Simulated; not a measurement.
Two members of one family (Series SbH2X), computed with an electronic-structure code in the gas phase; def2 core potentials for Sb, no spin–orbit coupling. The two geometries come from different levels. Binding counts from free atoms in the multiplicity of their measured ground term, without zero-point energy. A dash marks a value that wasn't run or was left out as unsound. The structures are stationary points that may keep the symmetry of their start.

First: SbH2(iPr) (singlet, charge 0, r2SCAN-D4/def2-SVP geometry).

```xyz
13

Sb    0.865    1.889   -0.395
H     2.248    1.714    0.614
H     1.785    1.427   -1.773
C     0.178   -0.187   -0.012
C    -0.848   -0.595   -1.063
C    -0.369   -0.298    1.407
H     1.080   -0.813   -0.112
H    -0.440   -0.549   -2.087
H    -1.744    0.050   -1.028
H    -1.190   -1.632   -0.891
H    -0.705   -1.330    1.615
H     0.384   -0.037    2.167
H    -1.242    0.361    1.558
```

```
              level  HOMO (eV)  LUMO (eV)  gap (eV)  vertical IE (eV)  vertical triplet (eV)  binding per atom (eV)
   PBE-D4/def2-TZVP      -5.85      -1.08      4.76              8.68                   4.29                   3.66
r2SCAN-D4/def2-TZVP      -6.06      -0.83      5.23              8.71                   4.30                   3.60
   PBE0-D4/def2-SVP      -6.78      -0.08      6.70                 –                      –                   3.63
  PBE0-D4/def2-TZVP      -6.84      -0.33      6.51              8.79                   4.36                   3.61
 BHLYP-D4/def2-TZVP      -7.73       0.42      8.15                 –                      –                   3.54
```

Second: SbH2(SiMe3) (singlet, charge 0, B3LYP-D4/def2-SVP geometry).

```xyz
16

Sb    1.2642    0.9833   -2.1248
H    -0.1654    0.7382   -3.0593
H     0.7440    2.5657   -1.6744
Si    0.1211   -0.0509   -0.0123
C    -0.0688   -1.9085   -0.3071
C     1.2651    0.2489    1.4645
C    -1.5690    0.7261    0.3164
H    -0.5010   -2.3972    0.5833
H     0.9030   -2.3845   -0.5151
H    -0.7359   -2.1108   -1.1607
H     2.2616   -0.1898    1.2932
H     1.3972    1.3267    1.6554
H     0.8467   -0.2071    2.3772
H    -1.4801    1.8108    0.4890
H    -2.2489    0.5749   -0.5361
H    -2.0337    0.2742    1.2107
```

Estimate how these quantities change from the first to the second (second minus first).


```tsv
level	Δ HOMO (eV)	Δ LUMO (eV)	Δ gap (eV)	Δ vertical IE (eV)	Δ vertical triplet (eV)	Δ binding per atom (eV)
PBE-D4/def2-TZVP	0.17	0.27	0.10	-0.33	0.16	-0.03
r2SCAN-D4/def2-TZVP	0.17	0.22	0.06	–	0.20	0.00
PBE0-D4/def2-SVP	0.19	0.21	0.02	–	–	-0.03
PBE0-D4/def2-TZVP	0.20	0.27	0.07	-0.33	0.19	-0.01
BHLYP-D4/def2-TZVP	0.25	0.28	0.03	–	–	0.00
```

Wall time of the runs: PBE0-D4/def2-SVP single point (2 runs, 13 to 16 atoms), 3.1 to 4.5 s each; PBE-D4/def2-TZVP single point (6 runs, 13 to 16 atoms), 4.7 to 24 s each; BHLYP-D4/def2-TZVP single point (2 runs, 13 to 16 atoms), 6.5 to 9.5 s each; PBE0-D4/def2-TZVP single point (6 runs, 13 to 16 atoms), 8.1 to 45 s each; r2SCAN-D4/def2-TZVP single point (5 runs, 13 to 16 atoms), 9.5 to 47 s each; r2SCAN-D4/def2-SVP relaxation (13 atoms), 25 s; B3LYP-D4/def2-SVP relaxation (16 atoms), 30 s. They ran on 4 threads of Intel Xeon at 2.5 GHz. Launch command of the longest: `dft run in.yaml --threads 4 --pin off --events-out ev --progress --plain --max-ram 4787MiB`. This isn't a like-for-like benchmark. The hosts were shared, and the program was a development build.
